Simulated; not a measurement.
CH6AlFSi can be A, `[F][AlH][CH2][SiH3]`, or B, `F[SiH2][CH2][AlH2]`.

Computed with an electronic-structure code on PBE0-D4/def2-TZVP structures; ΔE is electronic, products minus reactants. CBS: MP2 limit from def2 TZ/QZ plus the TZ coupled-cluster correction, frozen cores. Functionals use def2-TZVPP. One conformer a species, not always the lowest.

A:

Z-matrix (Å, degrees):
```
C
Al 1 1.935
Si 1 1.868 2 114.6
H 1 1.096 2 109.3 3 -121.5
H 1 1.096 2 108.6 3 120.7
F 2 1.652 1 118.0 3 89.3
H 2 1.577 1 125.3 3 -90.4
H 3 1.488 1 112.3 2 176.6
H 3 1.490 1 110.1 2 56.3
H 3 1.488 1 110.3 2 -62.4
```

B:

```xyz
10

F    -0.860   -2.628    0.435
Si   -0.775   -1.190   -0.271
C     0.437   -0.098    0.581
Al    0.663    1.701   -0.148
H    -0.381   -1.428   -1.684
H    -2.143   -0.610   -0.228
H     0.123    0.000    1.627
H     1.413   -0.597    0.553
H    -0.224    2.891    0.410
H     1.746    1.960   -1.277
```

Which is lower in electronic energy at CCSD(T)/CBS, and by how much? (An estimate is asked.)

The calculation gave: A, by 55.5 kJ/mol.

Give E(B) − E(A) in kJ/mol with BLYP-D4, CCSD(T)/def2-TZVPP, MP2/def2-TZVPP, PBE-D4, CCSD(T)/def2-SVP, HF/def2-TZVPP, PBE0-D4. (Estimate.)

The program gave: BLYP-D4 58.0, CCSD(T)/def2-TZVPP 55.7, MP2/def2-TZVPP 57.0, PBE-D4 57.7, CCSD(T)/def2-SVP 70.6, HF/def2-TZVPP 46.7, PBE0-D4 55.2. None reverses the order clearly.

Does the order hold for the free energy at 298.15 K (harmonic terms from PBE0-D4)? (Estimate.)

Computed: Yes: G(B) − G(A) = +54.1 kJ/mol, for one conformer each. Modes under 60 cm⁻¹, often nearly free rotors, make the harmonic entropy too high.

Largest T1 diagnostic: 0.012.

From BLYP to BHLYP (50 % exact exchange), in def2-TZVPP and without D4, E(B) − E(A) moves by −5.7 kJ/mol. In def2-TZVPP, CCSD(T) changes the Hartree–Fock value by +9.1 kJ/mol (the triples alone add +0.9 kJ/mol) and MP2 changes it by +10.3 kJ/mol.

Wall times of runs on species here (10 atoms): BLYP-D4/def2-TZVPP single point (2 runs), 2.9 to 3.2 s each; CCSD(T)/def2-SVP single point (2 runs), 3.4 to 3.6 s each; PBE-D4/def2-TZVPP single point (2 runs), 3.6 to 3.8 s each; PBE0-D4/def2-TZVP relaxation (2 runs), 46 to 63 s each; CCSD(T)/def2-TZVPP single point (2 runs), 1.7 to 1.9 min each; PBE0-D4/def2-TZVP vibrational analysis (2 runs), 2.7 to 2.9 min each. They ran on 2 threads of Arm Neoverse V1. The hosts were shared, and the program was a development build.
